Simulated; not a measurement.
Question: Charge is removed step by step from the 3s down level of Nb13+, starting from [Ne] 3s(up 1, down 1) 3p6 3d10. Calculated with a radial shooting solver on a logarithmic mesh with Libxc functionals: scalar-relativistic Kohn-Sham, r2SCAN, spin-polarised, spherical densities, finite nucleus; meta-GGA in the generalised Kohn-Sham scheme; Fermi nuclear charge, rms radius 4.324 fm. At the starting occupation the eigenvalue is -710.49 eV. Estimate the energy to remove one whole electron from this level, the eigenvalue at the end, and how far E(n) bends from a straight line.

Answer: Delta-SCF 733.12 eV; final eigenvalue -756.22 eV; the deviation from the straight line is -5.718 eV at 0.5 electron removed, the largest on the grid computed. Slater's transition state (half an electron removed) gives 733.34 eV. Integrating minus the eigenvalue over the occupation (Janak's theorem) gives 733.35 eV. In this scalar-relativistic scheme the density is built from large components alone, so the theorem holds only approximately. The mean slope of the eigenvalue, de/dn, is 45.7 eV per electron.

Run times: 5 timed runs behind this took 0.17 to 0.18 s of wall time each (median 0.17 s), on one thread (processor not recorded).
